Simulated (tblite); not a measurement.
Computed values, GFN2-xTB/tblite, gas phase, harmonic and unscaled. Against measured fundamentals such values can be off by several per cent, at times by over 20. Modes of hydrogen on phosphorus can be 10 to 20 % off. One conformer each. Thermal functions are those of the rigid rotor and harmonic oscillator, without mixing of conformers.

Question: Order these by their heat capacity Cp at 500 K, highest first (cal/(mol K)).
A. `C=C[Si]1(SCC(C)=O)CC1`
B. `C=CC[CH+]C1=CC=CC=C1`
C. `F[C@@H]1OC[C@]12CO[C@@H]2C(F)(F)F`
D. `CCCC[PH2+]CSC`
E. `C1C(=C)C([C@]1(C(F)F)C#N)=C`
F. `C=Cc1oc(C=O)c(C)p1`

Answer: A (69.5), D (68.9), B (61.5), C (60.5), E (59.3), F (55.2).

| SMILES | atoms | mass (u) | symmetry number | modes under 300 cm⁻¹ | ZPE (kcal/mol) | S translation (cal/(mol K)) | S rotation | S vibration | S | Cp |
| --- | --- | --- | --- | --- | --- | --- | --- | --- | --- | --- |
| C=C[Si]1(SCC(C)=O)CC1 | 22 | 172.04 | 1 | 11 | 107.0 | 43.9 | 32.0 | 70.4 | 146.3 | 69.5 |
| CCCC[PH2+]CSC | 24 | 151.07 | 1 | 12 | 127.7 | 43.5 | 32.0 | 66.2 | 141.8 | 68.9 |
| C=CC[CH+]c1ccccc1 | 21 | 131.09 | 1 | 5 | 108.2 | 43.1 | 31.0 | 45.4 | 119.6 | 61.5 |
| F[C@@H]1OC[C@]12CO[C@@H]2C(F)(F)F | 18 | 186.03 | 1 | 8 | 74.4 | 44.2 | 32.0 | 53.5 | 129.6 | 60.5 |
| C=C1C[C@](C#N)(C(F)F)C1=C | 18 | 155.05 | 1 | 8 | 79.9 | 43.6 | 31.6 | 54.1 | 129.3 | 59.3 |
| C=Cc1oc(C=O)c(C)p1 | 17 | 154.02 | 1 | 7 | 75.7 | 43.6 | 31.6 | 49.8 | 125.0 | 55.2 |

Entropies and Cp are for 500 K and 1 bar.

Run times: 4 of the runs behind this (GFN2-xTB harmonic vibrations; inputs of 17 to 24 atoms) took 0.7 to 4.7 s of wall time each, on one thread of Arm Neoverse V1 or Intel Xeon at 2.5 GHz. The hosts were shared with other jobs.
